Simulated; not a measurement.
The gradient vanishes at this geometry of C2H9NSi2 (point group C1).

```xyz
14

Si    -1.1511    -0.7116    -0.1855
N      0.3833     0.1596    -0.1362
C      1.5831    -0.3417     0.2982
Si     3.2537     0.1310    -0.1285
C     -2.5555     0.5182    -0.0440
H     -1.0962    -1.6693     0.9603
H     -1.2894    -1.4987    -1.4545
H      0.4412     1.0715    -0.5897
H      1.4756    -1.2995     0.8261
H      3.3487     1.5897    -0.4749
H      4.1727    -0.2571     0.9859
H     -2.5065     1.0747     0.9022
H     -3.5212    -0.0071    -0.0858
H     -2.5383     1.2404    -0.8738
```
Charge 0, spin multiplicity 1.

Task: Minimum or saddle, according to PBE/def2-TZVP, restricted as run?

Result: Minimum. Vibrational wavenumbers (cm⁻¹): 47, 80, 124, 159, 236, 277, 352, 410, 480, 573, 580, 666 (the lowest ones). Another start of this set ends 23.7 kcal/mol lower at this level (CC[Si@H]1N[SiH2]1; C1).
